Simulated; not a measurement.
Ionisation of neutral radon, [Rn], to [Hg] 6p5 as the strength of local exchange is varied. All-electron calculation, Dirac Kohn-Sham, Slater X-alpha exchange (alpha = 2/3 is LDA exchange), no correlation, spin-unpolarised, spherical densities, finite nucleus; Fermi nuclear charge, rms radius 5.6915 fm. Program: a radial shooting solver on a logarithmic mesh with Libxc functionals.

alpha  E(Rn) (hartree)  exchange (hartree)  IE (eV)  -e of the level emptied (eV)  <r> of it (bohr)
0.57       -23532.3118           -343.4515    8.729                 4.976 (6p3/2)             2.701
0.663      -23588.4167           -400.4587    9.638                 5.784 (6p3/2)             2.634
0.667      -23590.8328           -402.9167    9.678                 5.819 (6p3/2)             2.631
0.771      -23653.7415           -467.0012   10.744                 6.778 (6p3/2)             2.562
0.811      -23677.9824           -491.7394   11.166                 7.162 (6p3/2)             2.537
1.045      -23820.2953           -637.4623   13.777                 9.562 (6p3/2)             2.406

NIST Atomic Spectra Database: 10.749 eV (measured). The Delta-SCF value meets it near alpha = 0.77. Spin polarisation and multiplet splitting are left out, so open shells lie too high by an amount that depends on their filling.

Beside tabulated values, note that spin-unpolarised runs miss the spin-polarisation part of the exchange energy of open shells.

Timing: 12 timed runs behind this took 0.12 to 0.13 s of wall time each (median 0.12 s), on one thread (processor not recorded).
